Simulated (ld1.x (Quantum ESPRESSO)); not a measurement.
**Scattering properties, TM semilocal potential for einsteinium**

* Element: einsteinium
* Generator: ld1.x (Quantum ESPRESSO) 7.5
* Type: norm-conserving Troullier–Martins (semilocal form)
* Functional: PBE
* Relativity: scalar-relativistic
* Frozen core: [Xe] 4f14 5d10 6s2
* Valence charge: 19
* Reference configuration: 5f11 6p6 6d0 7s0 7p0 (charge +2)
* Partial waves: 7s (bound, empty): rc 2.75 bohr; 6p (bound): rc 1.85 bohr; 5f (bound): rc 0.85 bohr; 6d (bound, empty): rc 2.05 bohr
* Local potential: the d channel
* Core correction: none

The phase is arctan(r·u′/u) with u = r·R(r), unwrapped; energies in Ry, scanned from -5 to 5 Ry. A pole is an energy at which the radial function vanishes at the test radius. The pseudo phase is shifted by a multiple of π to meet the all-electron one at the reference energy, and phase errors are pseudo minus all-electron; the curves can meet again beyond the range given. Levels narrower than the energy grid can be missing from the lists of poles.

Task: For each channel, where are the poles, and over which energies does the pseudopotential scatter like the atom?

Result:

| channel | radius (bohr) | reference energy (Ry) | poles, all-electron | poles, pseudo | unbroken range about the reference energy with phases within 0.05 rad | phase error 1 Ry above the reference energy (rad) |
| --- | --- | --- | --- | --- | --- | --- |
| s | 3.00 | -1.14 | 0.96 | 0.64, 4.11 | below 0.9 | -0.019 |
| p | 3.00 | -2.87 | -2.73, 2.87 | -2.73, 2.62 | below -0.3 | -0.001 |
| d | 3.00 | -0.96 | -0.14 | -0.14 | below 1.8 | -0.001 |
| f | 3.00 | -1.40 | -1.35, 2.84 | -1.35, 2.84 | the whole range | +0.000 |

Phases in the p channel:

```json
{"E (Ry)": "-5.00", "all-electron": "1.384", "pseudo": "1.384"}
{"E (Ry)": "-4.74", "all-electron": "1.375", "pseudo": "1.375"}
{"E (Ry)": "-4.48", "all-electron": "1.364", "pseudo": "1.364"}
{"E (Ry)": "-4.22", "all-electron": "1.349", "pseudo": "1.349"}
{"E (Ry)": "-3.96", "all-electron": "1.330", "pseudo": "1.330"}
{"E (Ry)": "-3.70", "all-electron": "1.300", "pseudo": "1.300"}
{"E (Ry)": "-3.44", "all-electron": "1.245", "pseudo": "1.245"}
{"E (Ry)": "-3.18", "all-electron": "1.071", "pseudo": "1.070"}
{"E (Ry)": "-2.92", "all-electron": "-1.036", "pseudo": "-1.036"}
{"E (Ry)": "-2.66", "all-electron": "-1.620", "pseudo": "-1.620"}
{"E (Ry)": "-2.40", "all-electron": "-1.716", "pseudo": "-1.716"}
{"E (Ry)": "-2.14", "all-electron": "-1.766", "pseudo": "-1.767"}
{"E (Ry)": "-1.88", "all-electron": "-1.806", "pseudo": "-1.808"}
{"E (Ry)": "-1.62", "all-electron": "-1.847", "pseudo": "-1.849"}
{"E (Ry)": "-1.36", "all-electron": "-1.895", "pseudo": "-1.898"}
{"E (Ry)": "-1.10", "all-electron": "-1.956", "pseudo": "-1.961"}
{"E (Ry)": "-0.84", "all-electron": "-2.043", "pseudo": "-2.053"}
{"E (Ry)": "-0.58", "all-electron": "-2.182", "pseudo": "-2.201"}
{"E (Ry)": "-0.32", "all-electron": "-2.428", "pseudo": "-2.473"}
{"E (Ry)": "-0.06", "all-electron": "-2.892", "pseudo": "-2.989"}
{"E (Ry)": "0.20", "all-electron": "-3.545", "pseudo": "-3.656"}
{"E (Ry)": "0.46", "all-electron": "-4.020", "pseudo": "-4.091"}
{"E (Ry)": "0.72", "all-electron": "-4.271", "pseudo": "-4.316"}
{"E (Ry)": "0.98", "all-electron": "-4.411", "pseudo": "-4.443"}
{"E (Ry)": "1.24", "all-electron": "-4.498", "pseudo": "-4.524"}
{"E (Ry)": "1.50", "all-electron": "-4.558", "pseudo": "-4.580"}
{"E (Ry)": "1.76", "all-electron": "-4.602", "pseudo": "-4.621"}
{"E (Ry)": "2.02", "all-electron": "-4.636", "pseudo": "-4.654"}
{"E (Ry)": "2.28", "all-electron": "-4.663", "pseudo": "-4.682"}
{"E (Ry)": "2.54", "all-electron": "-4.687", "pseudo": "-4.705"}
{"E (Ry)": "2.80", "all-electron": "-4.707", "pseudo": "-4.727"}
{"E (Ry)": "3.06", "all-electron": "-4.726", "pseudo": "-4.747"}
{"E (Ry)": "3.32", "all-electron": "-4.744", "pseudo": "-4.768"}
{"E (Ry)": "3.58", "all-electron": "-4.761", "pseudo": "-4.789"}
{"E (Ry)": "3.84", "all-electron": "-4.779", "pseudo": "-4.811"}
{"E (Ry)": "4.10", "all-electron": "-4.797", "pseudo": "-4.837"}
{"E (Ry)": "4.36", "all-electron": "-4.816", "pseudo": "-4.867"}
{"E (Ry)": "4.62", "all-electron": "-4.839", "pseudo": "-4.906"}
{"E (Ry)": "4.88", "all-electron": "-4.865", "pseudo": "-4.960"}
```

Timing: the calculation behind this took 3 s (wall time) on one thread (processor not recorded).
